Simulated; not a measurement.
Reactions of F₂H₃N₂V, SMILES `[NH]=[V]([NH2])([F])[F]`.

Gas-phase electronic energies from the program, PBE0-D4/def2-TZVP geometries. CCSD(T)/CBS adds triple-zeta CCSD(T) − MP2 to the extrapolated MP2 energy (def2 sets, frozen cores). This one scheme is used for every species. For V outer-core shells are correlated without core-valence functions, which leaves a few kJ/mol of doubt a bond. Scalar relativity is left out up to krypton. Each species was taken in one conformer, which may not be the lowest.

```json
{"reaction": "`[NH]=[V]([NH2])([F])[F]` + NH₃ → `[NH]=[V]([NH2])([NH2])[F]` + H–F", "HF/CBS(def2) (kJ/mol)": "90"}
{"reaction": "`[NH]=[V]([NH2])([F])[F]` + H₂O → `[NH]=[V]([NH2])([OH])[F]` + H–F", "HF/CBS(def2) (kJ/mol)": "41"}
{"reaction": "`[NH]=[V]([NH2])([F])[F]` + HCl → `[NH]=[V]([F])([F])[Cl]` + NH₃", "HF/CBS(def2) (kJ/mol)": "-54"}
{"reaction": "`[NH]=[V]([NH2])([F])[F]` + H–F → `[NH]=[V]([F])([F])[F]` + NH₃", "HF/CBS(def2) (kJ/mol)": "-65"}
{"reaction": "`[NH]=[V]([NH2])([F])[F]` + CH₄ → `[CH3][V](=[NH])([F])[F]` + NH₃", "HF/CBS(def2) (kJ/mol)": "73"}
```

Give the CCSD(T)/CBS values in the same order. (An estimate is asked.)

The calculation gave: 67, 27, -44, -41, 88 kJ/mol.

Largest T1 diagnostic: 0.031, for `[NH]=[V]([NH2])([NH2])[F]`, so its coupled-cluster energy is less sure.

Wall-clock times of runs on species here (2 to 10 atoms): PBE0-D4/def2-TZVP relaxation (11 runs), 0.65 to 27 s each; PBE0-D4/def2-TZVP vibrational analysis (11 runs), 0.8 s to 2.7 min each. They ran on 2 to 4 threads of various AMD EPYC and Arm Neoverse processors (where recorded). Some hosts were shared, so the times are rough. The program was a development build.
